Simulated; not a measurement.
Ionisation ladder of cadmium, from Cd I to Cd XXII. Each ion is in the ground configuration listed by NIST, and IE = E(next ion) - E(this ion). Method: Dirac Kohn-Sham, PBE, spin-unpolarised, spherical densities, point nucleus; open shells are shared between the two j in proportion to 2j + 1; computed with a radial shooting solver on a logarithmic mesh with Libxc functionals.

species       configuration  E (hartree)  IE, Delta-SCF (eV)  -e(HOMO) (eV)   HOMO  <r> HOMO (bohr)  IE, NIST (eV)       kind  error (eV)
Cd I          [Kr] 4d10 5s2  -5596.03519               9.274          5.660  5s1/2             2.90          8.994       exp.      +0.280
Cd II         [Kr] 4d10 5s1  -5595.69438              17.127         13.057  5s1/2             2.65         16.908       exp.      +0.219
Cd III            [Kr] 4d10  -5595.06498              38.007         30.153  4d5/2             1.26          37.47       exp.      +0.539
Cd IV              [Kr] 4d9  -5593.66825              54.057         45.503  4d5/2             1.20             51     theory      +3.057
Cd V               [Kr] 4d8  -5591.68170              71.332         62.171  4d5/2             1.16             68     theory      +3.432
Cd VI              [Kr] 4d7  -5589.06031              89.687         79.983  4d5/2             1.12             87     theory      +2.687
Cd VII             [Kr] 4d6  -5585.76436              109.02         98.817  4d5/2             1.08            105     theory        +4.0
Cd VIII            [Kr] 4d5  -5581.75796              129.25         118.59  4d5/2             1.05            130     theory        -0.8
Cd IX              [Kr] 4d4  -5577.00802              150.33         139.22  4d5/2             1.02            150     theory        +0.3
Cd X               [Kr] 4d3  -5571.48362              172.19         160.67  4d5/2            0.998            173     theory        -0.8
Cd XI              [Kr] 4d2  -5565.15562              194.81         182.90  4d5/2            0.975            195     theory        -0.2
Cd XII             [Kr] 4d1  -5557.99638              218.15         205.85  4d5/2            0.953            218     theory        +0.1
Cd XIII                [Kr]  -5549.97955              308.80         293.25  4p3/2            0.863            305     theory        +3.8
Cd XIV    [Ar] 3d10 4s2 4p5  -5538.63143              335.16         319.30  4p3/2            0.851            329     theory        +6.2
Cd XV     [Ar] 3d10 4s2 4p4  -5526.31444              361.96         345.79  4p3/2            0.839            358     theory        +4.0
Cd XVI    [Ar] 3d10 4s2 4p3  -5513.01268              389.15         372.70  4p3/2            0.828            385     theory        +4.1
Cd XVII   [Ar] 3d10 4s2 4p2  -5498.71185              416.67         399.96  4p3/2            0.817            421     theory        -4.3
Cd XVIII  [Ar] 3d10 4s2 4p1  -5483.39946              444.49         427.54  4p3/2            0.807          452.6  semi-emp.        -8.1
Cd XIX        [Ar] 3d10 4s2  -5467.06490              519.19         504.58  4s1/2            0.765            513     theory        +6.2
Cd XX         [Ar] 3d10 4s1  -5447.98502              548.77         533.88  4s1/2            0.757          546.2  semi-emp.        +2.6
Cd XXI            [Ar] 3d10  -5427.81795              966.36         930.14  3d5/2            0.326            963     theory        +3.4
Cd XXII            [Ar] 3d9  -5392.30503              1033.9         996.79  3d5/2            0.321           1026     theory        +7.9

Reference values: NIST Atomic Spectra Database (exp. = measured, semi-emp. = semi-empirical, theory = theoretical value adopted there). Errors are taken from the NIST values before rounding. The ionisation energy per charge of the ion left behind rises most, in proportion, at Cd XXI ([Ar] 3d10), from 27.439 to 46.017 eV. Against the entries that are not theoretical the mean signed error is +0.9 % and the largest +3.1 %. Spin polarisation and multiplet splitting are left out, so open shells lie too high by an amount that depends on their filling. Sharing an open shell by 2j + 1 raises it above the true ground level by a part of the spin-orbit splitting, which enters the differences from NIST.

Beside tabulated values, note that spin-unpolarised runs miss the spin-polarisation part of the exchange energy of open shells.

Time and hardware: 23 timed runs behind this took 0.09 to 0.14 s of wall time each (median 0.12 s), on one thread (processor not recorded).
